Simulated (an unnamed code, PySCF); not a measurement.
C₄H₉NSi, SMILES CN=C1C[SiH2]C1. Atoms are numbered in the order given.

```xyz
15

C      2.5539     0.7776     0.4811
N      1.6729    -0.3696     0.4527
C      0.5033    -0.2619    -0.0147
C     -0.2979     0.9620    -0.5101
Si    -1.8622    -0.0336    -0.0689
C     -0.5315    -1.3909    -0.0336
H      2.8250     1.0019     1.5264
H      2.1439     1.6947     0.0193
H      3.4920     0.5194    -0.0370
H     -0.0697     1.9215    -0.0255
H     -0.1913     1.0863    -1.6020
H     -2.9453    -0.1248    -1.0887
H     -2.4449     0.3099     1.2586
H     -0.4922    -1.9273    -0.9982
H     -0.4249    -2.1205     0.7806
```
Charge 0, spin multiplicity 1.

Geometry: ωB97X-D3(BJ)/def2-SVP. The structure was generated by enumeration, and PubChem lists no compound with its InChIKey, so it may never have been made.

Two levels are set side by side: PBE-D3(BJ)/def2-SVP (unnamed code) and ωB97X-D3(BJ)/def2-SVP (PySCF). Each level has its own optimised geometry; the coordinates shown are those of the second. Frequencies come from the Hessian of PySCF at each geometry. Differences are taken from unrounded values.

```json
[
 {"quantity": "mean bond length (Å)", "ωB97X-D3(BJ)": "1.353"},
 {"quantity": "bond C1–N2 (Å)", "ωB97X-D3(BJ)": "1.447"},
 {"quantity": "bond N2–C3 (Å)", "ωB97X-D3(BJ)": "1.264"},
 {"quantity": "bond C3–C4 (Å)", "ωB97X-D3(BJ)": "1.544"},
 {"quantity": "bond C3–C6 (Å)", "ωB97X-D3(BJ)": "1.532"},
 {"quantity": "bond C4–Si5 (Å)", "ωB97X-D3(BJ)": "1.906"},
 {"quantity": "bond Si5–C6 (Å)", "ωB97X-D3(BJ)": "1.901"},
 {"quantity": "bond C1–H7 (Å)", "ωB97X-D3(BJ)": "1.103"},
 {"quantity": "bond C1–H8 (Å)", "ωB97X-D3(BJ)": "1.106"},
 {"quantity": "bond C1–H9 (Å)", "ωB97X-D3(BJ)": "1.102"},
 {"quantity": "bond C4–H10 (Å)", "ωB97X-D3(BJ)": "1.099"},
 {"quantity": "bond C4–H11 (Å)", "ωB97X-D3(BJ)": "1.104"},
 {"quantity": "bond Si5–H12 (Å)", "ωB97X-D3(BJ)": "1.490"},
 {"quantity": "bond Si5–H13 (Å)", "ωB97X-D3(BJ)": "1.490"},
 {"quantity": "bond C6–H14 (Å)", "ωB97X-D3(BJ)": "1.104"},
 {"quantity": "bond C6–H15 (Å)", "ωB97X-D3(BJ)": "1.098"},
 {"quantity": "highest harmonic wavenumber (cm⁻¹)", "ωB97X-D3(BJ)": "3186"},
 {"quantity": "mean harmonic wavenumber (cm⁻¹)", "ωB97X-D3(BJ)": "1360"},
 {"quantity": "zero-point energy (kcal/mol)", "ωB97X-D3(BJ)": "75.82"}
]
```

Q: What does PBE-D3(BJ) give, and how far is it from ωB97X-D3(BJ)? (The exact figures need the calculation; the answer reports its results.)

A: 
```
quantity                            PBE-D3(BJ)  PBE-D3(BJ) minus ωB97X-D3(BJ)
----------------------------------  ----------  -----------------------------
mean bond length (Å)                     1.361                          0.008
bond C1–N2 (Å)                           1.443                         -0.004
bond N2–C3 (Å)                           1.278                          0.013
bond C3–C4 (Å)                           1.544                          0.000
bond C3–C6 (Å)                           1.529                         -0.002
bond C4–Si5 (Å)                          1.918                          0.012
bond Si5–C6 (Å)                          1.915                          0.014
bond C1–H7 (Å)                           1.112                          0.009
bond C1–H8 (Å)                           1.116                          0.011
bond C1–H9 (Å)                           1.112                          0.009
bond C4–H10 (Å)                          1.106                          0.007
bond C4–H11 (Å)                          1.112                          0.008
bond Si5–H12 (Å)                         1.504                          0.014
bond Si5–H13 (Å)                         1.502                          0.012
bond C6–H14 (Å)                          1.113                          0.008
bond C6–H15 (Å)                          1.106                          0.007
highest harmonic wavenumber (cm⁻¹)        3090                            -96
mean harmonic wavenumber (cm⁻¹)           1302                            -58
zero-point energy (kcal/mol)             72.58                          -3.24
```

Exact exchange shortens and stiffens bonds; PBE has none. Differences between two approximate levels are no errors against the true value.
